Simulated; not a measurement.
Cost and result up the ladder for AlMe2(OH) (C2H7AlO) (11 atoms). Charge 0, multiplicity 1. Geometry: PBE-D4/def2-SVP.

```xyz
11

Al    0.330    0.137   -0.103
C    -1.231    0.567   -1.215
C     0.259   -0.967    1.520
O     1.830    0.755   -0.573
H    -2.191    0.254   -0.754
H    -1.158    0.063   -2.203
H    -1.291    1.657   -1.424
H     0.488   -0.355    2.419
H     1.019   -1.776    1.492
H    -0.734   -1.436    1.682
H     2.679    1.102   -0.842
```

The program on 2 threads of Arm Neoverse V1 on a shared host. Times are rough, and most runs start from the orbitals of an earlier one. r2SCAN0-D4/def2-TZVP serves as the yardstick here, not as an exact answer. Differences are given only for rows in sets of like size (and for xTB, whose basis is part of the method), since another set adds its own error. Binding counts from free atoms at the same level (Al doublet, C triplet, O triplet, H doublet; other spins of the atoms weren't run), without zero-point energy or a counterpoise term.

LC-ωPBE has ω = 0.4 bohr⁻¹. Correlated methods freeze 8 core orbitals.

Correlated methods converge slowly with the basis.

```csv
level,functions,wall time,binding energy per atom (eV),difference from r2SCAN0-D4/def2-TZVP (eV)
PBE-D4/def2-SVP,95,1.1 s,3.87,–
PBE0-D4/def2-SVP,95,1.4 s,3.82,–
BLYP-D4/def2-TZVP,172,2 s,3.80,0.02
PBE-D4/def2-TZVP (with forces),172,2.6 s,3.86,0.07
LC-ωPBE/def2-TZVP,172,2.6 s,3.81,0.03
PBE0-D4/def2-TZVP,172,2.8 s,3.80,0.02
r2SCAN-D4/def2-TZVP,172,4.3 s,3.83,0.05
r2SCAN0-D4/def2-TZVP,172,4.9 s,3.78,0.00
CCSD(T)/def2-TZVP,172,40 s,3.69,-0.09
```
